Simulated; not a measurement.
`O[Si](O)(F)N[SiH2]Cl` + `C=C(F)C(F)F` → `O[SiH](O)N[SiH2]Cl` + `C=C(F)C(F)(F)F`  (formal exchange of groups at the Si–F bond)

Computed with an electronic-structure code on PBE0-D4/def2-TZVP structures; ΔE is electronic, products minus reactants. CCSD(T)/CBS adds triple-zeta CCSD(T) − MP2 to the extrapolated MP2 energy (def2 sets, frozen cores). Functionals use def2-TZVPP. B3LYP here is the variant with VWN-RPA as its local correlation; programs differ in this. One conformer a species, not always the lowest.

```
          level  ΔE (kJ/mol)
       B3LYP-D4        193.0
            PBE        177.8
         r2SCAN        186.2
  HF/def2-TZVPP        202.0
 MP2/def2-TZVPP        198.4
CCSD/def2-TZVPP        196.1
 MP2/def2-QZVPP        202.2
   HF/CBS(def2)        204.2
```

Task: What does CCSD(T)/CBS give? (Estimate.)

Result: the program gave: +197.9 kJ/mol. The listed levels differ from it by -4.9, -20.1, -11.7, 4.1, 0.5, -1.8, 4.3, 6.3 kJ/mol.

Largest T1 diagnostic among the species: 0.012.

From PBE to PBE0 (25 % exact exchange), in def2-TZVPP and without D4, ΔE moves by +6.4 kJ/mol. In def2-TZVPP, CCSD(T) changes the Hartree–Fock value by −9.6 kJ/mol (the triples alone add −3.6 kJ/mol) and MP2 changes it by −3.6 kJ/mol.

CCSD(T)/CBS has its own doubt, a few kJ/mol and more with outer-core shells, so smaller differences from it don't rank the levels.

Wall times of runs on species here (9 to 12 atoms): PBE0-D4/def2-TZVPP single point (4 runs), 2.1 to 4.1 s each on 2 to 4 threads, plus one NVIDIA H100 GPU for 2 of the runs; PBE0-D4/def2-TZVP vibrational analysis (2 runs), 1.7 to 1.9 min each on 4 threads. They ran on AMD EPYC 7R13 or Arm Neoverse V1 (where recorded). Some hosts and some GPUs were shared, and the program was a development build.
